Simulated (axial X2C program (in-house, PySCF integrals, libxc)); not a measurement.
What spin–orbit coupling does to MtH

All values were computed with an in-house all-electron X2C program for linear molecules (integrals from PySCF). Spin-free means the one-electron spin-free X2C Hamiltonian; two-component (2c) means X2C with spin–orbit coupling and atomic mean-field two-electron Coulomb and Gaunt terms, so the difference of the two also holds small scalar two-electron terms. Basis: Mt dyall-cv3z [14s16p12d9f4g], H dyall-v3z [6s2p1d] (cores contracted in-house); Gaussian nuclei, density fitting, unrestricted open shells. Masses: Mt 278 u (mass number), H 1.008 u.

Spin-free state: M_S = 1, Λ = 0 (beyond evenly filled blocks: δ+α, δ-α); fragments Mt + H.

```
level  Re (Å)  ωe (cm⁻¹)  De (eV)  μ (D)
 PBE0   1.571     2545.7    2.837  -0.57
 TPSS   1.585     2472.5    3.063  -0.52
  PBE   1.583     2471.6    3.042  -0.45
 BLYP   1.592     2422.5    3.022  -0.45
```

Dipoles are positive if H is the positive end.

Two-component determinant lowest at the distance of the search:

Ω = 4 (⟨Sz⟩ = 0.91, ⟨Lz⟩ = 3.09 at PBE0); fragments Mt + H.

```tsv
level	Re (Å)	ωe (cm⁻¹)	De (eV)	μ (D)
PBE0	1.601	2364.2	2.579	-0.31
TPSS	1.613	2307.7	2.793	-0.31
PBE	1.613	2288.6	2.698	-0.23
BLYP	1.623	2235.6	2.633	-0.22
```

Task: From the two tables, how do the constants change at the PBE0 level (2c against spin-free)?

Result: At the PBE0 level Re goes up by 0.030 Å and ωe decreases by 181.5 cm⁻¹; De changes by -0.258 eV. The two determinants differ in configuration, so these shifts compare two states and are not the spin–orbit effect on one state.

One determinant describes the state; a PBE0 search over occupations chose it and may have missed a lower one. De is counted from the lowest determinant-based energies of the atoms at the same level, without counterpoise correction. Density functionals use the spin component along the axis (collinear). Other states lie close and PBE0, whose exact exchange favours high spin, may order them wrongly; the determinant shown need not be the ground state. The nearest other spin-free determinant of the search, M_S = 1, Λ = 3, lies 0.37 eV up at the distance of the search. The functionals have no current-density term, which raises determinants with orbital currents, atoms included. With several unpaired electrons one determinant need not be a pure state. The stretched end of a curve changes character and is left out.

Run times: 8 timed runs behind this (inputs of 2 atoms) took 3.8 to 9.6 s of wall time each (median 5.2 s), on 2 threads of Arm Neoverse V2. The hosts were shared with other jobs.
